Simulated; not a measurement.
Values are calculated unless marked as measured or tabulated.
Te3+, 49 electrons, occupied as [Kr] 4d10 5s2 5p1 (the NIST ground configuration).

Code: a radial shooting solver on a logarithmic mesh with Libxc functionals. Model: Dirac Kohn-Sham, XLYP, spin-unpolarised, spherical densities, finite nucleus; open shells fill j = l - 1/2 first; Fermi nuclear charge, rms radius 4.7423 fm.

Energy parts (eV):
| part | energy |
|---|---|
| total | -184924.787 |
| kinetic | 195572.005 |
| electron-nucleus | -447686.835 |
| Hartree | 71990.571 |
| exchange-correlation | -4800.529 |

Orbitals (lengths in bohr, moments of r in powers of bohr; r(max) is where P^2 peaks):
orbital	occ.	eigenvalue (eV)	r(max)
1s1/2	2	-31643.23	0.01793
2s1/2	2	-4877.124	0.1015
2p1/2	2	-4571.937	0.07793
2p3/2	4	-4297.271	0.08263
3s1/2	2	-995.0124	0.2928
3p1/2	2	-869.4789	0.2792
3p3/2	4	-818.2965	0.2897
3d3/2	4	-596.7035	0.2360
3d5/2	6	-585.9988	0.2390
4s1/2	2	-194.6729	0.7010
4p1/2	2	-151.5010	0.7211
4p3/2	4	-141.7409	0.7455
4d3/2	4	-72.7880	0.8047
4d5/2	6	-71.3037	0.8135
5s1/2	2	-42.5642	1.727
5p1/2	1	-32.3782	1.939
5p3/2	0	-31.1635	2.006

The highest occupied level is 5p1/2 at -32.378 eV. Summed over all electrons, <r^2> = 32.68 bohr^2, which gives a Langevin (diamagnetic) susceptibility term of -25.9 x 10^-6 cm^3/mol. The electron density at the nucleus is 2.281e+05 e/bohr^3.

Run time: the calculation behind this needed 0.18 s on one thread (processor not recorded).
